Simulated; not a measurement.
`C[NH][Sn]([F])([F])[F]` + dimethylamine → `C[N](C)[Sn]([F])([F])[F]` + CH₃NH₂ at 500 K and 1 bar (ligand exchange at the Sn–N bond).

Computed with an electronic-structure code on PBE0-D4/def2-TZVP structures; ΔE is electronic, products minus reactants. CCSD(T)/CBS adds triple-zeta CCSD(T) − MP2 to the extrapolated MP2 energy (def2 sets, frozen cores). def2 core potentials past Kr. For Sn outer-core shells are correlated without core-valence functions, which leaves a few kJ/mol of doubt a bond. One conformer a species, not always the lowest.

```json
{"species": "`C[NH][Sn]([F])([F])[F]`", "CCSD(T)/CBS energy (Eh)": "-608.66493", "H − E (kJ/mol)": "211.1", "S (J/(mol·K))": "473.1"}
{"species": "`CNC`", "CCSD(T)/CBS energy (Eh)": "-135.00321", "H − E (kJ/mol)": "273.8", "S (J/(mol·K))": "313.8"}
{"species": "`C[N](C)[Sn]([F])([F])[F]`", "CCSD(T)/CBS energy (Eh)": "-647.91583", "H − E (kJ/mol)": "293.2", "S (J/(mol·K))": "512.1"}
{"species": "CH₃NH₂", "CCSD(T)/CBS energy (Eh)": "-95.75281", "H − E (kJ/mol)": "191.8", "S (J/(mol·K))": "270.3"}
```

H − E and S are ideal-gas, rigid-rotor, harmonic terms from PBE0-D4/def2-TZVP, for one conformer and one mirror image of each species. 1 Eh = 2625.50 kJ/mol, R = 8.31446 J/(mol·K).

Problem. By hand: ΔE, ΔH, ΔS and ΔG.

Solution. ΔE = (-647.91583) + (-95.75281) − (-608.66493) − (-135.00321) = -0.00050 Eh = -1.3 kJ/mol. Δ(H − E) = 293.2 + 191.8 − 211.1 − 273.8 = 0.1, so ΔH = -1.2 kJ/mol. ΔS = 512.1 + 270.3 − 473.1 − 313.8 = -4.5 J/(mol·K). ΔG = -1.2 − 500 × (-4.5)/1000 = 1.1 kJ/mol.

Problem. By hand: the equilibrium constant, and the temperature at which ΔG would vanish if ΔH and ΔS stayed fixed.

Solution. log₁₀ K = −ΔG/(RT ln 10) = -0.1. ΔG = 0 at ΔH/ΔS = 267 K, though so small a ΔH makes that figure unsure.

TΔS isn't small against ΔH here. The sign of ΔG lies within the doubt. A doubt of 5 kJ/mol in ΔE shifts log₁₀ K by 0.5 here. Other conformers and mirror images would add mixing entropy, several J/(mol·K) or more a flexible species. Modes under 60 cm⁻¹, often nearly free rotors, make the harmonic entropy too high. These are equilibria of isolated gas molecules and say nothing of rates. Largest T1 diagnostic: 0.014 (customary marks: 0.02 for closed shells, 0.045 for open ones).

Wall-clock times of runs on species here (7 to 13 atoms): PBE0-D4/def2-TZVP relaxation (4 runs), 4.4 to 53 s each on 2 to 4 threads, plus one NVIDIA H100 GPU for one of the runs; PBE0-D4/def2-TZVP vibrational analysis (4 runs), 25 s to 3.1 min each on 2 to 4 threads, plus one NVIDIA H100 GPU for one of the runs. They ran on AMD EPYC 7R13 or Arm Neoverse V2 (where recorded). Some hosts and some GPUs were shared with other jobs. The program was a development build.
